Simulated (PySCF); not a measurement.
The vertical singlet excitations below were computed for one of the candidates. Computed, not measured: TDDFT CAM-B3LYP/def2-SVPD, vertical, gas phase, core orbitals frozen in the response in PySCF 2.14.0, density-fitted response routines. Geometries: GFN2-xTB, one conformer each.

```json
{"state": "S1", "E (eV)": "5.40", "λ (nm)": "229.7", "f": "0.083"}
{"state": "S2", "E (eV)": "5.80", "λ (nm)": "213.7", "f": "0.084"}
{"state": "S3", "E (eV)": "6.19", "λ (nm)": "200.3", "f": "0.014"}
{"state": "S4", "E (eV)": "6.22", "λ (nm)": "199.2", "f": "0.044"}
{"state": "S5", "E (eV)": "6.59", "λ (nm)": "188.2", "f": "0.023"}
{"state": "S6", "E (eV)": "6.77", "λ (nm)": "183.1", "f": "0.010"}
{"state": "S7", "E (eV)": "7.02", "λ (nm)": "176.6", "f": "0.0055"}
{"state": "S8", "E (eV)": "7.10", "λ (nm)": "174.6", "f": "0.0079"}
```

Orbital energies (eV): HOMO-3 -10.47, HOMO-2 -10.11, HOMO-1 -9.65, HOMO -7.60, LUMO 0.64, LUMO+1 1.14, LUMO+2 1.35.

Question: Which candidate is it? All have the formula C3H10OSSi2.
A. `COC[Si@H]1CS[SiH2]1`
B. `C[Si@@H]1C[SiH2]OCS1`
C. `C/C=C/S[SiH2]O[SiH3]`

Answer: C. Its S1 lies at 5.40 eV; the nearest of the others has S1 at 5.76 eV. S1 is HOMO→LUMO (77%), HOMO→LUMO+3 (10%). Löwdin shares by element: HOMO sulfur 44%, carbon 39% or more, silicon 5% or more; LUMO silicon 33%, carbon 9% or more, sulfur 9% (atoms not listed hold the other 49%). At the same level the other candidates give, for their lowest levels:
- `COC[Si@H]1CS[SiH2]1`: 5.02 eV (f 0.000); 5.25 eV (f 0.008); 5.83 eV (f 0.010); 6.01 eV (f 0.017); 6.36 eV (f 0.073); T1 4.67 eV; HOMO -7.91, LUMO 0.47 eV
- `C[Si@@H]1C[SiH2]OCS1`: 5.76 eV (f 0.005); 6.54 eV (f 0.015); 6.73 eV (f 0.019); 6.98 eV (f 0.021); 7.10 eV (f 0.012); T1 5.39 eV; HOMO -8.18, LUMO 0.93 eV

Shape of the structure used: `[CH3:1]/[CH:2]=[CH:3]/[S:4][SiH2:5][O:6][SiH3:7]`: C2–C3–S4–Si5 -2°, C3–S4–Si5–O6 -58°, S4–Si5–O6–Si7 0°.
Triplets come from the Tamm–Dancoff approximation.

Cost: 3 timed runs behind this (TDDFT CAM-B3LYP/def2-SVPD; inputs of 17 atoms) took 62 s to 2 min of wall time each, on one thread of Arm Neoverse V1 or Intel Xeon at 2.7 GHz. The hosts were shared with other jobs.
